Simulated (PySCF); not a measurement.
[Nd(CN)2]+ at several levels of theory

Computed with PySCF 2.14.0 (density fitting, no spin-orbit coupling) at the geometry relaxed with TPSS:

```xyz
5
[Nd(CN)2]+ (singlet in the valence; each metal's 4f electrons, 3 of them, lie in its core potential, out of spins and levels)
Nd   -0.1705    1.2426    0.0000
C     0.0118   -0.0860    1.8962
N     0.1000   -0.7291    2.8824
C     0.0118   -0.0860   -1.8962
N     0.1000   -0.7291   -2.8824
```

```csv
level,basis,state,HOMO (eV),gap (eV),charge on Nd1 (e),population of f-type functions on Nd1 (polarisation alone where 4f lies in the core),dipole about the centre of mass (D),largest force component (eV/Å)
TPSS,"Nd lcecp-1-SVP with ECP49, C def2-SVP, N def2-SVP",singlet,-12.50,3.45,1.54,0.03,8.12,0.01
wB97X,the same,singlet,-16.28,9.96,1.65,0.04,9.16,1.60
B3LYP,the same,singlet,-13.65,4.85,1.52,0.04,8.41,0.95
BP86,the same,singlet,-12.52,3.25,1.45,0.03,7.88,0.46
TPSS,"Nd lcecp-1-TZVP with ECP49, C def2-TZVP, N def2-TZVP",singlet,-12.57,3.54,1.89,0.03,8.32,0.71
```

In the lcecp rows the 4f levels are missing from HOMO and gap, and the state counts the valence alone.

Charges are Mulliken's, which hang on the basis. The relaxation used the grid (50, 194), these runs (75, 302) or, all-electron (x2c bases, spin-free X2C Hamiltonian), (99, 590).

(1) What does M06-L with Nd lcecp-1-SVP with ECP49, C def2-SVP, N def2-SVP give here?

No frequency check is given that shows the relaxed geometry to be a minimum. An lcecp potential fixes the number of 4f electrons, so in runs with it no electron can move into or out of that shell.

## Answers

(1) state singlet, HOMO (eV) -12.59, gap (eV) 3.80, charge on Nd1 (e) 1.68, population of f-type functions on Nd1 (polarisation alone where 4f lies in the core) 0.03, dipole about the centre of mass (D) 8.62, largest force component (eV/Å) 0.66. Time: 4.9 s on 2 threads of Arm Neoverse V1, on a shared host, from an already converged density.
